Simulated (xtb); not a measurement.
Species: C$_{5}$H$_{12}$, SMILES `CCC(C)C` (charge 0, multiplicity 1).

Problem. Give a relaxed geometry from GFN2-xTB (xtb).

Solution. Several could match; the one computed here: the end point of this relaxation (other conformers can exist; outside a Z-matrix the atoms follow the SMILES, hydrogens last).
Z-matrix (Å, degrees):
```
C
H 1 1.0963
C 1 1.5268 2 108.51
H 3 1.0866 1 111.20 2 56.45
H 3 1.0879 4 108.04 1 121.14
H 3 1.0883 4 108.59 5 117.29
C 1 1.5280 2 108.43 3 -119.25
H 7 1.0878 1 110.64 2 60.41
H 7 1.0879 8 108.33 1 121.65
H 7 1.0882 8 108.34 9 117.33
C 1 1.5327 2 108.32 7 -119.19
H 11 1.0926 1 109.07 2 -176.21
H 11 1.0929 12 107.51 1 117.37
C 11 1.5245 12 109.38 13 117.76
H 14 1.0868 11 111.23 12 56.32
H 14 1.0879 15 108.02 11 121.05
H 14 1.0881 15 108.48 16 117.21
```
